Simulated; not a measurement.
The numbers below are computed, except where a source is named.
All-electron atom: Sm VI in [Xe] 4f3 (the NIST ground configuration). Code: a radial shooting solver on a logarithmic mesh with Libxc functionals. Model: Dirac Kohn-Sham, PBE, spin-unpolarised, spherical densities, finite nucleus; open shells fill j = l - 1/2 first; Fermi nuclear charge, rms radius 5.0819 fm.

Radial electron density D(r) = 4 pi r^2 rho(r):

r (bohr)  D(r) (e/bohr)
0.002114          12.14
0.002442          15.08
0.002797          18.38
0.003205          22.28
0.003672          26.79
0.004207          31.96
0.004819          37.75
0.005566          44.50
0.006377          51.32
0.007306          58.34
0.00837           65.27
0.009589          71.72
0.01107           77.52
0.01269           81.56
0.01454           83.82
0.01665           84.12
0.01908           82.59
0.02204           79.59
0.02525           76.46
0.02892           74.36
0.03314           74.62
0.03796           78.15
0.04384           85.46
0.05023           94.43
0.05755           103.0
0.06593           108.2
0.07554           107.8
0.08654           101.8
0.09995           91.86
0.1145            83.86
0.1312            81.36
0.1503            85.35
0.1722            92.30
0.1989            95.58
0.2278            89.20
0.261             73.62
0.2991            54.98
0.3426            41.43
0.3957            37.46
0.4533            40.84
0.5194            44.24
0.595             42.34
0.6817            34.85
0.7873            24.89
0.902             17.51
1.033             13.34
1.184             11.22
1.356             9.448
1.554             7.175
1.795             4.496
2.056             2.378
2.356             1.024
2.699            0.3525
3.092           0.09404
3.571           0.01686
4.091          0.002364
4.687         0.0002280

D(r) has 4 maxima, at r = 0.0159, 0.0703, 0.196, 0.536 bohr, and minima at 0.0306, 0.129, 0.389 bohr, inside which lie 2.01, 11.20, 29.15 electrons.

Run time: the calculation behind this took 0.18 s on one thread of Arm Neoverse N1. The host was shared with other jobs, which can slow a run.
